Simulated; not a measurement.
The numbers below are computed, except where a source is named.
The flerovium ion Fl75+, 39 electrons, occupied as [Kr] 4d1 5s2 (not the ground configuration).

Code: a radial shooting solver on a logarithmic mesh with Libxc functionals. Model: scalar-relativistic Kohn-Sham, PBE, spin-polarised, spherical densities, point nucleus; open shells are filled with parallel spins first (spin-orbit coupling, left out, can overturn this in heavy ions).

Energy parts (eV):
| part | energy |
|---|---|
| total | -1199220.12 |
| kinetic | 1709743.92 |
| electron-nucleus | -3075432.90 |
| Hartree | 179878.32 |
| exchange-correlation | -13409.45 |

Orbitals (lengths in bohr, moments of r in powers of bohr; <r^-3> diverges for s and p1/2; r(max) is where P^2 peaks):
\begin{tabular}{lrrrrrr}
orbital & occ. & eigenvalue (eV) & <r^4> & <r^-3> & r(max) & <1/r> \\ \hline
1s up & 1 & -209035.7 & 5.352e-08 & - & 0.004909 & 203.5 \\
1s down & 1 & -209035.7 & 5.352e-08 & - & 0.004909 & 203.5 \\
2s up & 1 & -47034.64 & 6.402e-06 & - & 0.03272 & 47.78 \\
2s down & 1 & -47032.70 & 6.402e-06 & - & 0.03272 & 47.78 \\
2p up & 3 & -35825.86 & 8.354e-06 & 127500 & 0.03106 & 32.19 \\
2p down & 3 & -35823.93 & 8.354e-06 & 127500 & 0.03106 & 32.19 \\
3s up & 1 & -16202.53 & 0.0002202 & - & 0.09491 & 16.98 \\
3s down & 1 & -16201.35 & 0.0002201 & - & 0.09492 & 16.98 \\
3p up & 3 & -13184.62 & 0.0003357 & 35070 & 0.1044 & 12.83 \\
3p down & 3 & -13183.37 & 0.0003354 & 35070 & 0.1044 & 12.83 \\
3d up & 5 & -11553.55 & 0.0002636 & 2994 & 0.08642 & 11.50 \\
3d down & 5 & -11551.66 & 0.0002634 & 2994 & 0.08643 & 11.50 \\
4s up & 1 & -7642.206 & 0.003219 & - & 0.2034 & 7.964 \\
4s down & 1 & -7636.436 & 0.003220 & - & 0.2033 & 7.966 \\
4p up & 3 & -6548.374 & 0.004831 & 12640 & 0.2259 & 6.461 \\
4p down & 3 & -6542.617 & 0.004835 & 12640 & 0.2258 & 6.460 \\
4d up & 1 & -5899.881 & 0.005012 & 1085 & 0.2230 & 5.895 \\
4d down & 0 & -5894.135 & 0.005018 & 1085 & 0.2230 & 5.895 \\
5s up & 1 & -4401.635 & 0.02592 & - & 0.3635 & 4.528 \\
5s down & 1 & -4399.296 & 0.02596 & - & 0.3636 & 4.525 \\
\end{tabular}

The highest occupied level is 5s down at -4399.3 eV. The configuration is held as typed, so some empty levels lie below it. Summed over all electrons, <r^2> = 1.038 bohr^2, which gives a Langevin (diamagnetic) susceptibility term of -0.822 x 10^-6 cm^3/mol.

The calculation behind this needed 0.47 s on one thread (processor not recorded).
